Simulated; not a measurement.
Cartesian coordinates in Å:
```
C -0.083 -1.448 -1.175
Si -0.845 0.180 -0.656
Ge 0.681 1.373 0.729
S 1.197 0.057 2.468
H 0.795 -1.281 -1.803
H -0.798 -2.051 -1.738
H 0.232 -2.013 -0.295
H -2.077 -0.044 0.151
H -1.213 1.010 -1.837
H 2.045 1.615 0.058
H 0.144 2.722 1.246
H -0.078 -0.118 2.851
```

The species carries charge 0 and has multiplicity 1.

(1) List the PBE0/def2-TZVPP orbital energies in eV. (Estimate.)

## Answers

(1) Computed: Occupied: -10860.16, -2422.22, -1802.62, -1358.43, -1208.26, -1208.23, -1208.23, -278.04, -217.56, -171.14, -161.39, -161.32, -161.19, -144.97, -120.98, -120.90, -120.89, -99.63, -99.61, -99.60, -33.80, -33.76, -33.73, -33.68, -33.67, -20.23, -19.86, -15.61, -13.94, -11.78, -11.73, -11.30, -9.91, -9.74, -9.34, -9.10, -8.28, -7.02. Lowest empty: -0.28, 0.21, 0.33, 1.08, 1.29, 1.47, 1.83, 2.11.
